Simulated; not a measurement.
Bh, configuration [Rn] 5f14 6d5 7s2. Method: scalar-relativistic Kohn-Sham, PW91, spin-polarised, spherical densities, finite nucleus; open shells are filled with parallel spins first (spin-orbit coupling, left out, can overturn this in heavy ions); Fermi nuclear charge, rms radius 5.97 fm (estimated from 0.836 A^(1/3) + 0.57 fm); computed with a radial shooting solver on a logarithmic mesh with Libxc functionals.

Unscreened Slater integrals over Kohn-Sham orbitals (eV). They are taken over the spin-up orbitals. Empty in this configuration: 7p.

integral     value
F0(6d,6d)   11.390
F2(6d,6d)   5.8770
F4(6d,6d)   3.8586
F0(6d,7s)   9.6306
G2(6d,7s)   3.7118
F0(6d,5f)   14.607
F2(6d,5f)   4.0187
F4(6d,5f)   1.9557
G1(6d,5f)   1.5467
G3(6d,5f)   1.2936
G5(6d,5f)   1.0147
F0(6d,6p)   13.626
F2(6d,6p)   6.2623
G1(6d,6p)   6.7588
G3(6d,6p)   4.2179
F0(6d,7p)   6.4625
F2(6d,7p)   2.1242
G1(6d,7p)   1.3309
G3(6d,7p)  0.93938
F0(7s,7s)   8.6912
F0(7s,5f)   11.147
G3(7s,5f)  0.47028
F0(7s,6p)   10.671
G1(7s,6p)   1.1646
F0(7s,7p)   6.2166
G1(7s,7p)   2.7943
F0(5f,5f)   29.570
F2(5f,5f)   14.912
F4(5f,5f)   9.8628
F6(5f,5f)   7.2959
F0(5f,6p)   21.393
F2(5f,6p)   8.7645
G2(5f,6p)   4.6987
G4(5f,6p)   3.6293
F0(5f,7p)   6.8838
F2(5f,7p)  0.71491
G2(5f,7p)  0.15732
G4(5f,7p)  0.13998
F0(6p,6p)   18.312
F2(6p,6p)   10.017
F0(6p,7p)   6.7402
F2(6p,7p)   1.2374
G0(6p,7p)  0.18287
G2(6p,7p)  0.25045
F0(7p,7p)   5.1645
F2(7p,7p)   2.6855

Derived for the open shells (J is the average intra-shell exchange parameter used in DFT+U). 6d: Racah B = F2/49 - 5 F4/441 = 0.07619 eV, C = 35 F4/441 = 0.3062 eV, C/B = 4.02, F4/F2 = 0.657, J = (F2 + F4)/14 = 0.6954 eV.

Timing: the calculation behind this took 0.52 s on one thread (processor not recorded).
